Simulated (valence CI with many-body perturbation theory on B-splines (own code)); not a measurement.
# Es16+: electric-dipole lines

Method: configuration interaction combined with many-body perturbation theory (CI+MBPT): five valence electrons over a frozen Dirac-Fock core [Xe] 4f14 5d10, a basis of 7 s, 7 p, 7 d, 7 f, 4 g, 2 h functions for each j, with the one-electron correlation potential Σ1 (screened to all orders), the two-electron term Σ2, the three-electron term Σ3, Breit, model QED; selected single and double excitations, second order for the rest, scaled by the run's own slope (own B-spline code, finite nucleus).

No measured levels were compared; by estimate terms of the open shell hold to a few per cent of their energy, and close levels can change places; configurations with another count of f electrons can be misplaced by thousands of cm⁻¹. Among the levels kept, up to 1500 cm⁻¹ of a level comes from second order outside the variational space, and about a tenth of that is noise between levels of different J, which matters for small intervals. The lowest computed level is not the ground level that NIST lists (°, for many ions itself from theory).

Lines 1 to 50 of 507 in falling wavelength, among levels below 36.624 eV, chosen from the strongest by gf and those to the six lowest levels. Wavelengths and rates use the calculated energies, so an error of 2000 cm⁻¹ moves a line at 50.73 nm by 1 % and its rate by three times that or more. Electric multipoles are in the length gauge, E1 and E2 with the static RPA response of the core. Weak lines are less certain than strong ones. Lines between different terms over intervals too small for the method are left out, as are lines whose strength nearly cancels. Where a level lies close to another of its J and parity, the split of strength between their lines is uncertain. The highest levels of a list are the least certain.

Levels are named by their leading jj configuration (3d3/2^4 stands for four electrons in 3d with j = 3/2), which in mixed levels can hold well under half, so a name can repeat and another be missing. Letters in brackets count levels of one name in rising energy.

| λ vac (nm) | Upper | Lower | A (s⁻¹) | S (a.u.) |
| --- | --- | --- | --- | --- |
| 50.73 | (5f5/2^2 5f7/2 6s 6p1/2) J=13/2 [b] | (5f5/2 5f7/2^2 6s^2) J=11/2 [a] | 4.91e+07 | 4.43e-02 |
| 50.35 | (5f5/2^2 5f7/2 6s 6p1/2) J=11/2 [e] | (5f5/2 5f7/2^2 6s^2) J=9/2 [b] | 1.07e+08 | 8.12e-02 |
| 50.22 | (5f5/2^2 5f7/2 6s 6p1/2) J=13/2 [c] | (5f5/2 5f7/2^2 6s^2) J=13/2 [b] | 5.38e+07 | 4.71e-02 |
| 50.08 | (5f5/2^2 5f7/2 6s 6p1/2) J=11/2 [a] | (5f5/2^2 5f7/2 6s^2) J=11/2 | 1.03e+08 | 7.69e-02 |
| 49.92 | (5f5/2^2 5f7/2 6s 6p1/2) J=11/2 [b] | (5f5/2^2 5f7/2 6s^2) J=9/2 [a] | 2.30e+08 | 1.69e-01 |
| 49.22 | (5f5/2^2 5f7/2 6s 6p1/2) J=9/2 [b] | (5f5/2^2 5f7/2 6s^2) J=7/2 [a] | 1.06e+08 | 6.24e-02 |
| 49.07 | (5f5/2^3 6s 6p1/2) J=5/2 [b] | (5f5/2^3 6s^2) J=5/2 | 1.11e+08 | 3.88e-02 |
| 49.06 | (5f5/2^2 5f7/2 6s 6p1/2) J=7/2 [c] | (5f5/2^2 5f7/2 6s^2) J=9/2 [b] | 8.52e+07 | 3.97e-02 |
| 49.06 | (5f5/2^3 6s 6p1/2) J=9/2 | (5f5/2^3 6s^2) J=9/2 | 3.69e+08 | 2.15e-01 |
| 48.92 | (5f5/2^2 5f7/2 6s 6p1/2) J=15/2 [b] | (5f5/2^2 5f7/2 6s^2) J=15/2 [b] | 7.76e+07 | 7.17e-02 |
| 48.87 | (5f5/2^2 5f7/2 6s 6p1/2) J=15/2 [c] | (5f5/2 5f7/2^2 6s^2) J=17/2 | 4.10e+07 | 3.78e-02 |
| 48.83 | (5f5/2^2 5f7/2 6s 6p1/2) J=7/2 [a] | (5f5/2^2 5f7/2 6s^2) J=5/2 [a] | 1.68e+08 | 7.73e-02 |
| 48.74 | (5f5/2 5f7/2^2 6s 6p1/2) J=7/2 [b] | (5f5/2 5f7/2^2 6s^2) J=7/2 [b] | 3.04e+08 | 1.39e-01 |
| 48.61 | (5f5/2^3 5f7/2 6s) J=15/2 | (5f5/2 5f7/2^2 6s^2) J=13/2 [c] | 5.58e+07 | 5.06e-02 |
| 48.50 | (5f5/2^2 5f7/2 6s 6p1/2) J=7/2 [g] | (5f5/2 5f7/2^2 6s^2) J=9/2 [c] | 8.23e+07 | 3.71e-02 |
| 48.49 | (5f5/2^2 5f7/2^2 6s) J=9/2 | (5f5/2 5f7/2^2 6s^2) J=7/2 [b] | 8.72e+07 | 4.91e-02 |
| 48.36 | (5f5/2^3 5f7/2 6s) J=7/2 [b] | (5f5/2^2 5f7/2 6s^2) J=5/2 [c] | 1.73e+08 | 7.73e-02 |
| 48.33 | (5f5/2^3 6s 6p1/2) J=3/2 [a] | (5f5/2 6s^2 6p1/2^2) J=5/2 | 2.38e+08 | 5.30e-02 |
| 48.30 | (5f5/2^2 5f7/2 6s 6p1/2) J=13/2 [d] | (5f5/2 5f7/2^2 6s^2) J=11/2 [b] | 7.90e+07 | 6.15e-02 |
| 48.26 | (5f5/2^2 5f7/2 6s 6p1/2) J=11/2 [b] | (5f5/2^2 5f7/2 6s^2) J=13/2 | 1.12e+08 | 7.49e-02 |
| 48.19 | (5f5/2 5f7/2 6s 6p1/2^2) J=11/2 [b] | (5f5/2 5f7/2^2 6s^2) J=11/2 [a] | 7.33e+07 | 4.86e-02 |
| 47.91 | (5f5/2^2 5f7/2 6s 6p1/2) J=13/2 [b] | (5f5/2 5f7/2^2 6s^2) J=13/2 [a] | 6.08e+07 | 4.62e-02 |
| 47.78 | (5f5/2^2 5f7/2^2 6s) J=15/2 | (5f5/2^2 5f7/2 6s^2) J=15/2 [b] | 5.20e+07 | 4.48e-02 |
| 47.50 | (5f5/2 5f7/2^2 6s 6p1/2) J=13/2 [a] | (5f5/2 5f7/2^2 6s^2) J=11/2 [c] | 1.24e+08 | 9.20e-02 |
| 47.49 | (5f5/2^2 5f7/2 6s 6p1/2) J=5/2 [g] | (5f5/2 5f7/2^2 6s^2) J=7/2 [a] | 1.12e+08 | 3.56e-02 |
| 47.48 | (5f5/2 5f7/2^2 6s 6p1/2) J=7/2 [a] | (5f5/2^2 5f7/2 6s^2) J=5/2 [c] | 1.14e+08 | 4.82e-02 |
| 47.44 | (5f5/2 5f7/2 6s 6p1/2^2) J=11/2 [a] | (5f5/2 5f7/2 6s^2 6p1/2) J=13/2 | 5.43e+07 | 3.44e-02 |
| 47.40 | (5f5/2^2 5f7/2 6s 6p1/2) J=9/2 [h] | (5f5/2^2 5f7/2 6s^2) J=9/2 [b] | 1.00e+08 | 5.27e-02 |
| 47.37 | (5f5/2^3 6s 6p1/2) J=3/2 [c] | (5f5/2^2 5f7/2 6s^2) J=5/2 [a] | 1.74e+08 | 3.65e-02 |
| 47.34 | (5f5/2 5f7/2^2 6s 6p1/2) J=11/2 [b] | (5f5/2 5f7/2^2 6s^2) J=11/2 [b] | 5.97e+07 | 3.75e-02 |
| 47.33 | (5f5/2^2 5f7/2 6s 6p1/2) J=11/2 [g] | (5f5/2 5f7/2^2 6s^2) J=13/2 [b] | 9.17e+07 | 5.75e-02 |
| 47.29 | (5f5/2^2 5f7/2 6s 6p1/2) J=9/2 [e] | (5f5/2^2 5f7/2 6s^2) J=7/2 [c] | 6.71e+07 | 3.50e-02 |
| 47.28 | (5f5/2^2 5f7/2 6s 6p1/2) J=5/2 [a] | (5f5/2^2 5f7/2 6s^2) J=3/2 [a] | 1.91e+08 | 5.99e-02 |
| 47.22 | (5f5/2^2 5f7/2 6s 6p1/2) J=7/2 [c] | (5f5/2^2 5f7/2 6s^2) J=7/2 [c] | 3.26e+08 | 1.35e-01 |
| 47.21 | (5f5/2^2 6s 6p1/2^2) J=7/2 [a] | (5f5/2 6s^2 6p1/2^2) J=5/2 | 1.57e+07 | 6.54e-03 |
| 47.19 | (5f5/2^2 5f7/2 6s 6p1/2) J=5/2 [b] | (5f5/2^2 5f7/2 6s^2) J=5/2 [a] | 2.12e+08 | 6.59e-02 |
| 47.17 | (5f5/2^2 5f7/2 6s 6p1/2) J=5/2 [d] | (5f5/2^2 5f7/2 6s^2) J=3/2 [b] | 1.98e+08 | 6.15e-02 |
| 47.16 | (5f5/2^2 5f7/2 6s 6p1/2) J=11/2 [h] | (5f5/2 5f7/2^2 6s^2) J=11/2 [c] | 6.09e+07 | 3.79e-02 |
| 47.16 | (5f5/2^2 5f7/2 6s 6p1/2) J=5/2 [i] | (5f5/2^2 5f7/2 6s^2) J=5/2 [c] | 1.63e+08 | 5.05e-02 |
| 47.12 | (5f5/2^2 5f7/2 6s 6p1/2) J=13/2 [b] | (5f5/2^2 5f7/2 6s^2) J=15/2 [a] | 8.56e+07 | 6.19e-02 |
| 47.03 | (5f5/2^2 5f7/2 6s 6p1/2) J=15/2 [a] | (5f5/2 5f7/2 6s^2 6p1/2) J=13/2 | 1.44e+08 | 1.18e-01 |
| 46.99 | (5f5/2^2 5f7/2 6s 6p1/2) J=5/2 [j] | (5f5/2 5f7/2 6s^2 6p1/2) J=3/2 [c] | 1.72e+08 | 5.27e-02 |
| 46.98 | (5f5/2 5f7/2^2 6s 6p1/2) J=9/2 [a] | (5f5/2 5f7/2^2 6s^2) J=7/2 [a] | 1.46e+08 | 7.49e-02 |
| 46.95 | (5f5/2^2 5f7/2 6s 6p1/2) J=9/2 [k] | (5f5/2 5f7/2^2 6s^2) J=11/2 [c] | 1.05e+08 | 5.39e-02 |
| 46.95 | (5f5/2 5f7/2^2 6s 6p1/2) J=13/2 [b] | (5f5/2 5f7/2^2 6s^2) J=11/2 [c] | 5.58e+07 | 3.99e-02 |
| 46.88 | (5f5/2^3 5f7/2 6s) J=17/2 | (5f5/2^2 5f7/2 6s^2) J=15/2 [b] | 1.25e+08 | 1.15e-01 |
| 46.80 | (5f5/2^2 5f7/2 6s 6p1/2) J=5/2 [f] | (5f5/2 5f7/2^2 6s^2) J=3/2 [a] | 1.29e+08 | 3.92e-02 |
| 46.76 | (5f5/2^2 5f7/2 6s 6p1/2) J=7/2 [b] | (5f5/2^3 6s^2) J=5/2 | 4.66e+08 | 1.88e-01 |
| 46.69 | (5f5/2^2 5f7/2 6s 6p1/2) J=9/2 [i] | (5f5/2^2 5f7/2 6s^2) J=9/2 [b] | 1.15e+08 | 5.79e-02 |
| 46.67 | (5f5/2^3 5f7/2 6s) J=7/2 [b] | (5f7/2^2 6s^2 6p1/2) J=5/2 | 1.20e+08 | 4.84e-02 |

Timing: the calculation behind this took 23 min of wall time on one thread of Intel Xeon at 2.3 GHz. The host was shared with other jobs.
